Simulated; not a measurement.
Values are calculated unless marked as measured or tabulated.
Species: Mt. Configuration: [Rn] 5f13 6d7 7s2 7p1 (a chosen configuration; the ground configuration is not known). Code: a radial shooting solver on a logarithmic mesh with Libxc functionals. Model: scalar-relativistic Kohn-Sham, PBEsol, spin-polarised, spherical densities, point nucleus; open shells are filled with parallel spins first (spin-orbit coupling, left out, can overturn this in heavy ions).

Normalised radial functions P(r) = r R(r), r in bohr:

r	6p down	7p up
0.002362	0.0194	0.0049
0.002794	0.0248	0.0063
0.003279	0.0313	0.0080
0.003879	0.0398	0.0101
0.004552	0.0498	0.0127
0.005385	0.0625	0.0159
0.006319	0.0772	0.0197
0.007475	0.0954	0.0243
0.008772	0.1153	0.0294
0.01029	0.1375	0.0350
0.01218	0.1622	0.0413
0.01429	0.1857	0.0473
0.0169	0.2076	0.0529
0.01984	0.2222	0.0566
0.02347	0.2259	0.0575
0.02754	0.2130	0.0542
0.03257	0.1763	0.0449
0.03823	0.1159	0.0294
0.04486	0.0306	0.0077
0.05307	-0.0783	-0.0200
0.06227	-0.1848	-0.0472
0.07367	-0.2734	-0.0696
0.08645	-0.3056	-0.0777
0.1023	-0.2573	-0.0652
0.12	-0.1247	-0.0313
0.142	0.0811	0.0212
0.1666	0.2818	0.0722
0.1955	0.4074	0.1037
0.2313	0.3818	0.0960
0.2714	0.1840	0.0444
0.321	-0.1463	-0.0403
0.3767	-0.4501	-0.1165
0.4457	-0.5999	-0.1504
0.523	-0.4875	-0.1149
0.6186	-0.1184	-0.0134
0.726	0.3512	0.1080
0.852	0.7770	0.2054
1.008	1.0428	0.2393
1.183	1.0776	0.1897
1.399	0.9261	0.0628
1.642	0.6892	-0.0995
1.942	0.4357	-0.2745
2.279	0.2445	-0.4143
2.696	0.1139	-0.5108
3.164	0.0467	-0.5469
3.713	0.0160	-0.5310
4.392	0.0042	-0.4694
5.154	0.0009	-0.3840
6.097	0.0001	-0.2850
7.155	0.0000	-0.1972
8.464	0.0000	-0.1218
9.932	0.0000	-0.0691
11.75	0.0000	-0.0332
13.79	0.0000	-0.0142

6p down: eigenvalue -56.000 eV, 4 radial nodes at r = 0.0471, 0.133, 0.299, 0.645 bohr, <r> = 1.24 bohr, 90 % of the charge inside 1.76 bohr. 7p up: eigenvalue -2.502 eV, 5 radial nodes at r = 0.0471, 0.133, 0.297, 0.630, 1.49 bohr, <r> = 4.10 bohr, 90 % of the charge inside 6.26 bohr.

The calculation behind this took 0.42 s of wall time on one thread (processor not recorded).
